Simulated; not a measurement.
Minus the highest occupied eigenvalue as an estimate of the ionisation energy, Es20+ to Es39+. The LB94 potential has the -1/r tail that LDA and GGA lack but no energy functional. All-electron calculation, Dirac Kohn-Sham, LB94 model potential, spin-unpolarised, spherical densities, finite nucleus; open shells fill j = l - 1/2 first; Fermi nuclear charge, rms radius 5.85 fm (estimated from 0.836 A^(1/3) + 0.57 fm). Program: a radial shooting solver on a logarithmic mesh with Libxc functionals.

species,configuration,HOMO,-e(HOMO) (eV),<r> (bohr),"IE, NIST (eV)",kind
Es20+,[Xe] 4f14 5d10 6s1,6s1/2,433.68,1.03,421,theory
Es21+,[Xe] 4f14 5d10,5d5/2,576.78,0.711,576,theory
Es22+,[Xe] 4f14 5d9,5d5/2,608.80,0.705,606,theory
Es23+,[Xe] 4f14 5d8,5d5/2,641.26,0.698,638,theory
Es24+,[Xe] 4f14 5d7,5d5/2,674.15,0.692,672,theory
Es25+,[Xe] 4f14 5d6,5d5/2,707.49,0.686,705,theory
Es26+,[Xe] 4f14 5d5,5d5/2,741.25,0.680,738,theory
Es27+,[Xe] 4f14 5d4,5d3/2,793.82,0.657,790,theory
Es28+,[Xe] 4f14 5d3,5d3/2,829.21,0.652,824,theory
Es29+,[Xe] 4f14 5d2,5d3/2,865.03,0.646,861,theory
Es30+,[Xe] 4f14 5d1,5d3/2,901.30,0.641,895,theory
Es31+,[Xe] 4f14,5p3/2,1061.8,0.613,1060,theory
Es32+,[Kr] 4d10 4f14 5s2 5p5,5p3/2,1100.1,0.609,1100,theory
Es33+,[Kr] 4d10 4f14 5s2 5p4,5p3/2,1138.9,0.605,1140,theory
Es34+,[Kr] 4d10 4f14 5s2 5p3,5p3/2,1178.0,0.601,1180,theory
Es35+,[Kr] 4d10 4f14 5s2 5p2,5p1/2,1338.0,0.543,1310,theory
Es36+,[Kr] 4d10 4f14 5s2 5p1,5p1/2,1381.5,0.540,1360,theory
Es37+,[Kr] 4d10 4f14 5s2,5s1/2,1506.8,0.530,1480,theory
Es38+,[Kr] 4d10 4f14 5s1,5s1/2,1552.0,0.527,1530,theory
Es39+,[Kr] 4d10 4f14,4f7/2,1817.5,0.299,1690,theory

Reference values: NIST Atomic Spectra Database (exp. = measured, semi-emp. = semi-empirical, theory = theoretical value adopted there). Spin polarisation and multiplet splitting are left out.

Beside tabulated values, note that spin-unpolarised runs miss the spin-polarisation part of the exchange energy of open shells.

Time and hardware: 20 timed runs behind this needed 0.16 to 0.22 s of wall time each (median 0.2 s), on one thread (processor not recorded).
